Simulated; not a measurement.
`[CH3][GeH]([CH3])[CH3]` + `[NH2][GaH2]` → `[CH3][GeH2][CH3]` + `[CH3][GaH][NH2]` at 700 K and 1 bar (redistribution).

Isolated molecules relaxed with PBE0-D4/def2-TZVP; ΔE leaves out vibrations. CCSD(T)/CBS is the MP2 limit (def2-TZVPP, def2-QZVPP) plus CCSD(T) − MP2 in def2-TZVPP, frozen cores. For Ga, Ge outer-core shells are correlated without core-valence functions, which leaves a few kJ/mol of doubt a bond. Scalar relativity is left out up to krypton. Each species was taken in one conformer, which may not be the lowest.

```csv
species,CCSD(T)/CBS energy (Eh),H − E (kJ/mol),S (J/(mol·K))
`[CH3][GeH]([CH3])[CH3]`,-2196.31324,399.5,488.7
`[NH2][GaH2]`,-1981.05479,148.0,331.7
`[CH3][GeH2][CH3]`,-2157.04003,304.2,421.7
`[CH3][GaH][NH2]`,-2020.32995,244.0,418.6
```

H − E and S are ideal-gas, rigid-rotor, harmonic terms from PBE0-D4/def2-TZVP, for one conformer and one mirror image of each species. 1 Eh = 2625.50 kJ/mol, R = 8.31446 J/(mol·K).

By hand: ΔE, ΔH, ΔS and ΔG.

ΔE = (-2157.04003) + (-2020.32995) − (-2196.31324) − (-1981.05479) = -0.00195 Eh = -5.1 kJ/mol. Δ(H − E) = 304.2 + 244.0 − 399.5 − 148.0 = 0.7, so ΔH = -4.4 kJ/mol. ΔS = 421.7 + 418.6 − 488.7 − 331.7 = 19.9 J/(mol·K). ΔG = -4.4 − 700 × (19.9)/1000 = -18.3 kJ/mol.

By hand: the equilibrium constant, and the temperature at which ΔG would vanish if ΔH and ΔS stayed fixed.

log₁₀ K = −ΔG/(RT ln 10) = 1.4. ΔH and −TΔS have one sign here, so there is no such temperature. One of them is within its doubt of zero, so this could turn.

TΔS isn't small against ΔH here. A doubt of 5 kJ/mol in ΔE shifts log₁₀ K by 0.4 here. Other conformers and mirror images would add mixing entropy, several J/(mol·K) or more a flexible species. Modes under 60 cm⁻¹, often nearly free rotors, make the harmonic entropy too high. These are equilibria of isolated gas molecules and say nothing of rates. Largest T1 diagnostic: 0.014 (customary marks: 0.02 for closed shells, 0.045 for open ones).

Wall times of runs on species here (6 to 14 atoms): PBE0-D4/def2-TZVPP single point (4 runs), 0.45 to 5.5 s each on 2 to 4 threads; MP2/def2-QZVPP single point (2 runs), 22 to 24 s each on 2 to 4 threads; CCSD(T)/def2-QZVPP single point (2 runs), 27 to 34 s each on 2 to 4 threads, plus one NVIDIA H100 GPU for one of the runs; PBE0-D4/def2-TZVP vibrational analysis (4 runs), 11 s to 4.2 min each on 2 to 4 threads. They ran on AMD EPYC 9R45 or Intel Xeon Platinum 8488C (where recorded). Some hosts and some GPUs were shared, and the program was a development build.
